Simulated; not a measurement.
Results of a calculation; reference values are marked as such.
Neutral dubnium, configuration [Rn] 5f14 6d3 7s2 (the NIST ground configuration). Code: a radial shooting solver on a logarithmic mesh with Libxc functionals. Model: scalar-relativistic Kohn-Sham, TASK exchange with Perdew-Wang LDA correlation, spin-unpolarised, spherical densities, finite nucleus; meta-GGA in the generalised Kohn-Sham scheme; Fermi nuclear charge, rms radius 5.96 fm (estimated from 0.836 A^(1/3) + 0.57 fm).

X-ray form factor f0, the Fourier transform of the density (f0(0) = 105):

sin(theta)/lambda (1/angstrom),f0 (electrons)
0.05,103.500
0.1,99.733
0.15,94.987
0.2,90.045
0.25,85.168
0.3,80.434
0.4,71.651
0.5,64.092
0.6,57.796
0.8,48.206
1,41.328
1.25,34.989
1.5,30.005
2,22.153

Time and hardware: the calculation behind this took 0.21 s on one thread (processor not recorded).
